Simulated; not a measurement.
All-electron atom: Cs I in [Xe] 6s1 (the NIST ground configuration). All-electron calculation, Dirac Kohn-Sham, BLYP, spin-unpolarised, spherical densities, finite nucleus; Fermi nuclear charge, rms radius 4.8041 fm. Program: a radial shooting solver on a logarithmic mesh with Libxc functionals.

Spin-orbit splittings of the eigenvalues, e(l+1/2) - e(l-1/2), with zeta = 2 splitting/(2l+1) and mean radii in bohr:

| shell | occ. | splitting (eV) | zeta (eV) | <r> j=l-1/2 | <r> j=l+1/2 |
|---|---|---|---|---|---|
| 2p | 6 | 352.4 | 234.9 | 0.09402 | 0.09991 |
| 3p | 6 | 67.52 | 45.01 | 0.2887 | 0.3005 |
| 3d | 10 | 14.34 | 5.735 | 0.2714 | 0.2751 |
| 4p | 6 | 13.80 | 9.202 | 0.7206 | 0.7483 |
| 4d | 10 | 2.288 | 0.9152 | 0.8311 | 0.8415 |
| 5p | 6 | 1.641 | 1.094 | 2.025 | 2.126 |

The run behind this took 0.12 s of wall time on one thread (processor not recorded).
